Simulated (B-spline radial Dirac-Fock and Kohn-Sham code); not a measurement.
## X-ray scattering factor of Cf⁴⁺

System: the Cf⁴⁺ ion, configuration [Rn] 5f8.

Calculated with an atomic code on a B-spline grid, using configuration-average Dirac-Fock orbitals. f₀ is the Fourier transform of the spherical electron density, S the Waller-Hartree incoherent function, and s = sin θ/λ. The electron scattering factor follows from the Mott-Bethe formula f_e = 0.023934 Å⁻¹·(Z − f₀)/s².

```csv
s (Å⁻¹),f₀,S,f_e (Å)
0,94.000,0.000,–
0.05,93.177,0.859,46.175
0.1,90.834,3.112,17.150
0.15,87.311,6.051,11.370
0.2,83.052,9.080,8.944
0.25,78.492,11.956,7.470
0.3,73.971,14.674,6.390
0.35,69.703,17.270,5.529
0.4,65.790,19.740,4.818
0.45,62.250,22.060,4.225
0.5,59.058,24.231,3.728
0.6,53.534,28.220,2.956
0.7,48.885,31.898,2.399
0.8,44.890,35.328,1.986
0.9,41.417,38.518,1.672
1,38.370,41.486,1.427
1.1,35.667,44.235,1.233
1.2,33.236,46.749,1.076
1.4,28.976,51.046,0.843
1.6,25.324,54.520,0.679
1.8,22.218,57.474,0.560
2,19.663,60.128,0.469
2.5,15.448,65.972,0.316
3,13.161,70.839,0.226
3.5,11.481,74.647,0.169
4,9.908,77.527,0.132
5,7.254,81.545,0.087
6,5.672,84.311,0.061
```

f₀ starts at the number of electrons, 94, and has fallen to half at s ≈ 0.75 Å⁻¹. The sum of ⟨r²⟩ over the electrons is 45.28 bohr². For an ion f_e diverges as s goes to zero, because of the net charge.
